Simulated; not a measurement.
Reactions of `C=C[SiH2][SiH3]`.

Calculated with an electronic-structure code (gas phase, PBE0-D4/def2-TZVP geometries, no zero-point term in ΔE). CCSD(T)/CBS adds triple-zeta CCSD(T) − MP2 to the extrapolated MP2 energy (def2 sets, frozen cores). This one scheme is used for every species. For Ge outer-core shells are correlated without core-valence functions, which leaves a few kJ/mol of doubt a bond. Scalar relativity is left out up to krypton. Each species was taken in one conformer, which may not be the lowest.

```tsv
reaction	CCSD(T)/CBS(def2) (kJ/mol)
`C=C[SiH2][SiH3]` + `B[NH][GeH3]` → `B[SiH2][SiH3]` + `C=C[NH][GeH3]`	199
`C=C[SiH2][SiH3]` + `BNC=C` → `BN([SiH3])C=C` + `C=C[SiH3]`	-31
`C=C[SiH2][SiH3]` + `O[SiH3]` → `C=C[SiH2]O[SiH3]` + SiH₄	?
`C=C[SiH2][SiH3]` + H₂S → `C=C[SiH2]S` + SiH₄	-62
`C=C[SiH2][SiH3]` + `OBCl` → `C=C[SiH2]Cl` + `OB[SiH3]`	23
`C=C[SiH2][SiH3]` → `C=C[SiH3]` + `[SiH2]`	237
`C=C[SiH2][SiH3]` + CH₃SH → `CS[SiH2][SiH3]` + `C=C`	?
`C=C[SiH2][SiH3]` + `[CH2]1[NH][AlH]1` → `[SiH3][SiH2][N]1[CH2][AlH]1` + `C=C`	-69
`C=C[SiH2][SiH3]` + `CCCCCCCC` → `C=CCCCCCCCC` + `[SiH3][SiH3]`	?
`C=C[SiH2][SiH3]` + `BNC(=N)F` → `BN[SiH2]C=C` + `N=C(F)[SiH3]`	-58
```

(1) Fill in the missing values. (Estimate.)

Largest T1 diagnostic: 0.015, for `[CH2]1[NH][AlH]1`.

Results:

(1) The program gave: `C=C[SiH2][SiH3]` + `O[SiH3]` → `C=C[SiH2]O[SiH3]` + SiH₄: -112.2 kJ/mol; `C=C[SiH2][SiH3]` + CH₃SH → `CS[SiH2][SiH3]` + `C=C`: -58.4 kJ/mol; `C=C[SiH2][SiH3]` + `CCCCCCCC` → `C=CCCCCCCCC` + `[SiH3][SiH3]`: +40.5 kJ/mol.

Wall-clock times of runs on species here (3 to 30 atoms): PBE0-D4/def2-TZVP relaxation (27 runs), 0.6 s to 1.7 min each on 2 to 6 threads, plus one NVIDIA H100 GPU for 3 of the runs; PBE0-D4/def2-TZVP vibrational analysis (23 runs), 0.9 s to 5 min each on 2 to 4 threads, plus one NVIDIA H100 GPU for one of the runs. They ran on various AMD EPYC, Arm Neoverse and Intel Xeon processors (where recorded). Some hosts and some GPUs were shared with other jobs. The program was a development build.
